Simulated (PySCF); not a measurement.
# Br, SMILES `[Br]` (charge 0, multiplicity 2)

These are ωB97X-D3(BJ)/def2-TZVP in PySCF values and carry that method's errors.

```
Property                                            Result
-----------------------------  ---------------------------
highest occupied spin orbital                    -11.29 eV
dipole moment                                       0.00 D
total energy                                  -70042.72 eV
cost                           very roughly 4 core-seconds
```

Bonded distances (Å): .
Charge 0, spin multiplicity 2.
